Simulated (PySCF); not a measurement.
Species: C₂H₁₀O₃Si₂.
Cartesian coordinates in Å at the PBE0-D3(BJ)/def2-SVP level; atoms count from 1:
```xyz
17
C2H10O3Si2 angstrom
C     -3.3759    0.7404    0.6504
O     -2.1039    0.1588    0.6788
Si    -0.8530    0.4449   -0.3615
O      0.5631    0.0271    0.3943
C      1.0792   -1.2648    0.5501
O      2.4488   -1.2488    0.3812
Si     3.2316   -0.1007   -0.5579
H     -3.8540    0.6002    1.6316
H     -3.3347    1.8263    0.4450
H     -4.0237    0.2723   -0.1125
H     -0.7630    1.8965   -0.6769
H     -0.9942   -0.3924   -1.5911
H      0.6117   -1.9537   -0.1856
H      0.8568   -1.6290    1.5681
H      2.6027    0.0154   -1.9109
H      4.6178   -0.6246   -0.6979
H      3.2752    1.2452    0.0813
```

Level of theory: core-valence-separated Tamm–Dancoff BHandHLYP/aug-pcX-1 (pcseg-1 on H, def2-SVPD on Si) in PySCF, non-relativistic, gas phase, PBE0-D3(BJ)/def2-SVP geometry. BHandHLYP without relativity tends to put these K edges a few eV too low, so spacings mean more than positions.

Give energies, oscillator strengths and core holes at the O K edge.

```json
{"E (eV)": "532.89", "f": "0.0114", "core hole on": "O6", "main final orbital": "LUMO+3 (58 %)"}
{"E (eV)": "532.99", "f": "0.0094", "core hole on": "O2", "main final orbital": "LUMO+2 (42 %)"}
{"E (eV)": "533.37", "f": "0.0077", "core hole on": "O4", "main final orbital": "spread"}
{"E (eV)": "533.55", "f": "0.0050", "core hole on": "O2", "main final orbital": "LUMO+1 (39 %)"}
{"E (eV)": "533.69", "f": "0.0155", "core hole on": "O4", "main final orbital": "LUMO+2 (40 %)"}
{"E (eV)": "533.88", "f": "0.0130", "core hole on": "O2", "main final orbital": "LUMO (57 %)"}
{"E (eV)": "534.01", "f": "0.0063", "core hole on": "O6", "main final orbital": "LUMO+1 (44 %)"}
{"E (eV)": "534.24", "f": "0.0121", "core hole on": "O6", "main final orbital": "spread"}
{"E (eV)": "534.29", "f": "0.0105", "core hole on": "O4", "main final orbital": "LUMO+1 (51 %)"}
{"E (eV)": "534.40", "f": "0.0101", "core hole on": "O6", "main final orbital": "spread"}
{"E (eV)": "534.48", "f": "0.0158", "core hole on": "O2", "main final orbital": "LUMO+4 (38 %)"}
{"E (eV)": "534.53", "f": "0.0020", "core hole on": "O6", "main final orbital": "spread"}
{"E (eV)": "534.71", "f": "0.0145", "core hole on": "O4", "main final orbital": "spread"}
{"E (eV)": "534.72", "f": "0.0145", "core hole on": "O2", "main final orbital": "spread"}
```

The first line with a tenth or more of the strongest one's intensity is at 532.89 eV (f = 0.011), with the hole on O6 (silyl ether oxygen). The strongest listed is at 534.48 eV (f = 0.016; O2).

List the carbon K-edge absorption lines.

| E (eV) | f | core hole on | main final orbital |
| --- | --- | --- | --- |
| 286.81 | 0.0275 | C1 | LUMO (47 %) |
| 287.22 | 0.0097 | C1 | LUMO (38 %) |
| 287.72 | 0.0364 | C1 | spread |
| 287.75 | 0.0373 | C1 | spread |
| 288.45 | 0.0051 | C1 | spread |
| 288.45 | 0.0383 | C5 | LUMO+1 (56 %) |
| 288.78 | 0.0438 | C5 | LUMO+3 (35 %) |
| 289.16 | 0.0396 | C5 | spread |
| 289.26 | 0.0048 | C1 | LUMO+4 (32 %) |
| 289.34 | 0.0070 | C1 | LUMO+2 (30 %) |
| 289.47 | 0.0048 | C5 | spread |

The first line with a tenth or more of the strongest one's intensity is at 286.81 eV (f = 0.028), with the hole on C1 (methoxy carbon). The strongest listed is at 288.78 eV (f = 0.044; C5).

Roots within 0.03 eV whose holes lie on the same, on equivalent or on shared atoms are summed into one line, and the highest roots are left out, as the search may have cut off their partners. Final orbitals are the ground state's empty Kohn–Sham orbitals.

What is the summed oscillator strength of the listed O K lines, and their intensity-weighted mean energy?

Σf = 0.148 over 14 lines from 532.89 to 534.72 eV; the weighted mean is 534.03 eV. The strongest line holds 11 % of the sum.

The list ends where the root search ended, not at a threshold.

One conformer stands for the species.

The PySCF run behind this (17 atoms in its input) took 58 s (wall time) on one thread (processor not recorded).
